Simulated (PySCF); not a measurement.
Ionisation energy of At⁺ by level of theory

At⁺ [Xe] 4f14 5d10 6s2 6p4 (3P) → At²⁺ [Xe] 4f14 5d10 6s2 6p3 (4S), as a difference of total energies. Calculation: PySCF 2.14, in aug-cc-pwCVTZ-DK3 (11s10p8d5f1g, 125 functions); scalar relativity by spin-free X2C-1e. Correlated levels: valence: [Xe] 4f14 5d10 frozen. The calculations carry no spin-orbit coupling.

```
           method  ionisation energy (eV)  difference from reference (eV)
              UHF                  16.658                          -1.222
    MP2 (valence)                  17.311                          -0.569
SCS-MP2 (valence)                  17.379                          -0.501
   CCSD (valence)                  17.437                          -0.443
CCSD(T) (valence)                  17.464                          -0.416
```

Reference: 17.88 ± 0.02 eV (semi-empirical (NIST evaluation); NIST Atomic Spectra Database, ionization energies).

Spin-orbit coupling is strong in these open shells (close to jj coupling). The scalar numbers leave it out and a first-order estimate fails, so it can dominate the gap to the real levels.

Errors of the correlated levels include the incompleteness of this basis and the frozen core.
